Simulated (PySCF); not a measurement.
Gas-phase reaction: GeH₃ + C₄H₆ (cyclic) + 3 H = Ge(CH₃)₄

Energies from PySCF, thermal terms from the rigid-rotor harmonic-oscillator model, ideal gas at 1 bar. † marks an energy on the PBE0/def2-TZVP geometry and frequencies; other levels use their own. 6-31G* has spherical d functions here. Open shells (unrestricted): GeH₃ (multiplicity 2), H (multiplicity 2); the rest are closed-shell singlets. B3LYP is the form with VWN-RPA correlation. Ge: all electrons, no relativistic terms. GeH₃: computed as isolated molecules; such fragments, hydroxides, amides, oligomers or adducts are transient or little studied in the gas. The harmonic model lacks anharmonicity and excited electronic states, which grow with temperature; levels with a mode under 35 cm⁻¹ are left out. Internal rotation in Ge(CH₃)₄ is treated as a harmonic vibration of one conformer, which makes the entropy rough.

ΔH° and ΔS° at 298 K: B3LYP/def2-TZVP† -1118 kJ, -458 J/K; HF/6-31G* -910 kJ, -462 J/K; PBE/def2-SVP -1071 kJ, -456 J/K; PBE/def2-TZVP† -1091 kJ, -458 J/K.

Question: With the heat capacities included, give log10 K (1 bar) at 500, 600, 1000, 1200, 1400 K from B3LYP/def2-TZVP†, HF/6-31G*, PBE/def2-SVP, PBE/def2-TZVP†.

Answer: 
```
T (K)  B3LYP/def2-TZVP†  HF/6-31G*  PBE/def2-SVP  PBE/def2-TZVP†
-----  ----------------  ---------  ------------  --------------
500                92.8       70.8          88.0            90.0
600                73.3       54.9          69.3            70.9
1000               34.2       23.0          31.8            32.8
1200               24.4       15.0          22.5            23.2
1400               17.4        9.3          15.8            16.4
```
